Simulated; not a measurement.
## Nudged elastic band run: BrCl2GaH2

Input:

```yaml
crystal:
  periodic: [false, false, false]
  atoms:
    - { symbol: Ga, position_ang: [0.002249, 0.258571, -0.021066] }
    - { symbol: H, position_ang: [-0.002396, 0.802575, 1.434969] }
    - { symbol: Cl, position_ang: [1.823161, 0.138722, -1.181189] }
    - { symbol: Cl, position_ang: [-1.826942, 0.051284, -1.155543] }
    - { symbol: Br, position_ang: [0.074381, -2.615311, 1.05269] }
    - { symbol: H, position_ang: [0.085748, -2.179542, 2.416138] }
basis:
  gaussian: { orbitals: def2-SVP }
hamiltonian:
  xc: b3lyp
neb:
  order_check: false
  images: 9
  f_tol: 0.05
  max_iterations: 35
  spring: 20.0
  final_atoms:
    - { symbol: Ga, position_ang: [0.02373491, -0.83176637, -0.50899165] }
    - { symbol: H, position_ang: [0.02102071, 0.32946357, 2.2494971] }
    - { symbol: Cl, position_ang: [1.83993962, 0.23731927, -0.8917266] }
    - { symbol: Cl, position_ang: [-1.84578373, 0.15154026, -0.86404144] }
    - { symbol: Br, position_ang: [0.07950635, -3.01634707, 0.14657023] }
    - { symbol: H, position_ang: [0.03778314, -0.41391067, 2.41469135] }
  initial_path:
    images:
      - { positions_ang: [[0.002249, 0.258571, -0.021066], [-0.002396, 0.802575, 1.434969], [1.823161, 0.138722, -1.181189], [-1.826942, 0.051284, -1.155543], [0.074381, -2.615311, 1.05269], [0.085748, -2.179542, 2.416138]] }
      - { positions_ang: [[0.00116823, 0.20806846, -0.01509848], [-0.00144923, 0.63765043, 1.5336868], [1.84521334, 0.11675962, -1.16826303], [-1.85078169, 0.04422659, -1.14556409], [0.08379956, -2.60915444, 1.00780873], [0.07825079, -1.94125165, 2.33342907]] }
      - { positions_ang: [[8.747e-05, 0.15756591, -0.00913096], [-0.00050246, 0.47272585, 1.63240461], [1.86726568, 0.09479725, -1.15533706], [-1.87462139, 0.03716917, -1.13558518], [0.09321812, -2.60299789, 0.96292745], [0.07075358, -1.7029613, 2.25072014]] }
      - { positions_ang: [[-0.0009933, 0.10706337, -0.00316344], [0.0004443, 0.30780128, 1.73112241], [1.88931802, 0.07283487, -1.14241109], [-1.89846108, 0.03011176, -1.12560627], [0.10263669, -2.59684133, 0.91804618], [0.06325637, -1.46467095, 2.16801121]] }
      - { positions_ang: [[-0.00207406, 0.05656082, 0.00280408], [0.00139107, 0.14287671, 1.82984021], [1.91137036, 0.05087249, -1.12948512], [-1.92230077, 0.02305435, -1.11562736], [0.11205525, -2.59068478, 0.87316491], [0.05575915, -1.2263806, 2.08530228]] }
      - { positions_ang: [[-0.00315483, 0.00605828, 0.0087716], [0.00233784, -0.02204786, 1.92855802], [1.9334227, 0.02891012, -1.11655915], [-1.94614047, 0.01599694, -1.10564846], [0.12147381, -2.58452822, 0.82828364], [0.04826194, -0.98809025, 2.00259335]] }
      - { positions_ang: [[0.00222312, -0.16150665, -0.09478105], [0.00607441, 0.04825442, 1.99274583], [1.91472608, 0.07059195, -1.07159264], [-1.92606912, 0.0431056, -1.05732705], [0.11308032, -2.67089199, 0.69194096], [0.04616618, -0.87325433, 2.08501295]] }
      - { positions_ang: [[0.00760107, -0.32907158, -0.1983337], [0.00981099, 0.11855671, 2.05693365], [1.89602947, 0.11227378, -1.02662613], [-1.90599777, 0.07021427, -1.00900565], [0.10468683, -2.75725576, 0.55559828], [0.04407042, -0.75841842, 2.16743255]] }
      - { positions_ang: [[0.01297902, -0.49663651, -0.30188635], [0.01354756, 0.188859, 2.12112147], [1.87733285, 0.15395561, -0.98165962], [-1.88592643, 0.09732293, -0.96068424], [0.09629333, -2.84361953, 0.4192556], [0.04197466, -0.6435825, 2.24985215]] }
      - { positions_ang: [[0.01835696, -0.66420144, -0.405439], [0.01728413, 0.25916129, 2.18530928], [1.85863624, 0.19563744, -0.93669311], [-1.86585508, 0.1244316, -0.91236284], [0.08789984, -2.9299833, 0.28291291], [0.0398789, -0.52874659, 2.33227175]] }
      - { positions_ang: [[0.02373491, -0.83176637, -0.50899165], [0.02102071, 0.32946357, 2.2494971], [1.83993962, 0.23731927, -0.8917266], [-1.84578373, 0.15154026, -0.86404144], [0.07950635, -3.01634707, 0.14657023], [0.03778314, -0.41391067, 2.41469135]] }
```

Launched with:

```bash
$ dft run input.yaml --threads 2 --pin off --max-ram 3072MiB --backend cpu --events-out ev --progress --plain --runs-dir out
```

Output, in part (warnings, iteration lines, the closing report on the highest movable image, with atoms numbered from 0):

```
NEB end point (image 0): max|allowed force component| = 1.845e-2 eV/Å (the criterion of neb.relax_end_points is 1.000e-2)
NEB end point (image 10): max|allowed force component| = 1.319e-2 eV/Å (the criterion of neb.relax_end_points is 1.000e-2)
NEB iter   1: max|band force component| = 2.831e0 eV/Å  barrier→ = 1.4334 eV  barrier← = 2.1761 eV  Δτ_max = 0.2000 Å  (282 SCF iters)
NEB iter   2: max|band force component| = 1.075e0 eV/Å  barrier→ = 0.7470 eV  barrier← = 1.4897 eV  Δτ_max = 0.1924 Å  (265 SCF iters)
NEB iter   3: max|band force component| = 6.556e-1 eV/Å  barrier→ = 0.6814 eV  barrier← = 1.4241 eV  Δτ_max = 0.1007 Å  (260 SCF iters)
NEB iter   4: max|band force component| = 5.375e-1 eV/Å  barrier→ = 0.6285 eV  barrier← = 1.3712 eV  CI = image 5  Δτ_max = 0.0485 Å  (261 SCF iters)
NEB iter   5: max|band force component| = 2.011e-1 eV/Å  barrier→ = 0.6522 eV  barrier← = 1.3949 eV  CI = image 5  Δτ_max = 0.0222 Å  (256 SCF iters)
NEB iter   6: max|band force component| = 7.435e-2 eV/Å  barrier→ = 0.6524 eV  barrier← = 1.3950 eV  CI = image 5  Δτ_max = 0.0041 Å  (245 SCF iters)
NEB iter   7: max|band force component| = 1.745e-2 eV/Å  barrier→ = 0.6522 eV  barrier← = 1.3949 eV  CI = image 5  Δτ_max = 0.0000 Å  (474 SCF iters)
Total energy: -147484.48681926 eV, -5419.9549220322 hartree
Atom 0 at     0.014904    -0.229012    -0.007581 Å, force     0.000480    -0.000452    -0.018675 eV/Å
Atom 1 at     0.022038     0.055835     1.655799 Å, force    -0.001469     0.001764     0.008999 eV/Å
Atom 2 at     1.883299     0.199476    -0.975081 Å, force    -0.004607    -0.000344     0.004052 eV/Å
Atom 3 at    -1.884791     0.119098    -0.945961 Å, force     0.004863    -0.000417     0.004394 eV/Å
Atom 4 at     0.074655    -2.615040     1.076658 Å, force    -0.000943    -0.000402     0.001191 eV/Å
Atom 5 at     0.046096    -1.074058     1.742165 Å, force     0.001675    -0.000149     0.000039 eV/Å
Dipole moment:     0.002376     0.004482     0.337389 e Å
```

It converged. Another band between the same ends (9 images) ends at a top of the same energy, where a vibrational analysis finds 1 clearly imaginary mode. The orbitals stay closed-shell, which can raise the energy where a bond breaks towards radicals; this wasn't checked here.

Final band (atoms are numbered from 1 in the order of the input):

| image | path coordinate (Å) | energy (eV) | Ga1–H2 (Å) | Br5–H6 (Å) | Ga1–Br5 (Å) |
| --- | --- | --- | --- | --- | --- |
| 0 | 0.00 | 0.00 | 1.55 | 1.43 | 3.07 |
| 1 | 0.34 | 0.02 | 1.56 | 1.43 | 3.05 |
| 2 | 0.68 | 0.08 | 1.56 | 1.43 | 3.07 |
| 3 | 1.02 | 0.19 | 1.56 | 1.44 | 3.02 |
| 4 | 1.36 | 0.40 | 1.59 | 1.49 | 2.82 |
| 5 | 1.70 | 0.65 | 1.69 | 1.68 | 2.62 |
| 6 | 2.07 | 0.17 | 1.88 | 2.01 | 2.46 |
| 7 | 2.44 | -0.42 | 2.14 | 2.35 | 2.34 |
| 8 | 2.81 | -0.67 | 2.41 | 2.73 | 2.30 |
| 9 | 3.17 | -0.73 | 2.68 | 3.12 | 2.29 |
| 10 | 3.54 | -0.74 | 2.99 | 3.45 | 2.28 |

The run took 4.9 min on 2 threads of Arm Neoverse V1 (shared host), peak memory 0.31 GiB.
